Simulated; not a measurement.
Reactions of `OB(O)[Te]C(F)(F)F`.

Calculated with an electronic-structure code (gas phase, PBE0-D4/def2-TZVP geometries, no zero-point term in ΔE). CCSD(T)/CBS is the MP2 limit (def2-TZVPP, def2-QZVPP) plus CCSD(T) − MP2 in def2-TZVPP, frozen cores. This one scheme is used for every species. Functionals use def2-TZVPP. Open shells (•) are unrestricted, without spin–orbit coupling. Elements past krypton have def2 core potentials. For Te outer-core shells are correlated without core-valence functions, which leaves a few kJ/mol of doubt a bond. One conformer a species, not always the lowest.

```
                                                                          reaction  ωB97M-V (kJ/mol)  PBE0-D4 (kJ/mol)  HF/CBS(def2) (kJ/mol)  CCSD(T)/CBS(def2) (kJ/mol)
                                  `OB(O)[Te]C(F)(F)F` → `F[C](F)F`• + `OB(O)[Te]`•               255               243                    109                         266
                         `OB(O)[Te]C(F)(F)F` + `CCO` → `OCB(O)O` + `C[Te]C(F)(F)F`                30                35                     28                          29
                                `OB(O)[Te]C(F)(F)F` + H₂ → `OB(O)[TeH]` + `FC(F)F`               -63               -68                   -111                         -66
                               `OB(O)[Te]C(F)(F)F` + CH₄ → `C[Te]B(O)O` + `FC(F)F`                -4                -8                    -32                         -14
`OB(O)[Te]C(F)(F)F` + `O[Si](Cl)(Cl)Cl` → `OB(O)O[Si](Cl)(Cl)Cl` + `FC(F)(F)[TeH]`               -77               -72                   -106                         -73
                        `OB(O)[Te]C(F)(F)F` + `CCS` → `CCSB(O)O` + `FC(F)(F)[TeH]`               -14               -15                    -18                         -12
                                `OB(O)[Te]C(F)(F)F` + H₂ → `FC(F)(F)[TeH]` + `OBO`                25                28                     -7                          29
                            `OB(O)[Te]C(F)(F)F` + H₂O → `OC(F)(F)F` + `OB(O)[TeH]`               -25               -28                    -63                         -16
                 `OB(O)[Te]C(F)(F)F` + `CC[Te]C` → `CC[Te]B(O)O` + `C[Te]C(F)(F)F`                 2                 2                      4                           1
               `OB(O)[Te]C(F)(F)F` + `C=CC(C)C` → `CC(C)[Te]B(O)O` + `C=CC(F)(F)F`               -26               -28                    -40                         -36
```

Largest T1 diagnostic: 0.014, for `F[C](F)F`•.

Wall times of runs on species here (2 to 16 atoms): PBE0-D4/def2-TZVPP single point (24 runs), 0.05 to 7.5 s each on 2 to 4 threads, plus one NVIDIA H100 GPU for 5 of the runs; CCSD(T)/def2-QZVPP single point (5 runs), 0.15 to 44 s each on 2 to 4 threads, plus one NVIDIA H100 GPU for one of the runs; PBE0-D4/def2-TZVP relaxation (24 runs), 0.15 s to 1.9 min each on 2 to 4 threads, plus one NVIDIA H100 GPU for 5 of the runs; PBE0-D4/def2-TZVP vibrational analysis (17 runs), 0.15 s to 3.3 min each on 2 to 4 threads, plus one NVIDIA H100 GPU for one of the runs. They ran on various AMD EPYC, Arm Neoverse and Intel Xeon processors (where recorded). Some hosts and some GPUs were shared with other jobs. The program was a development build.
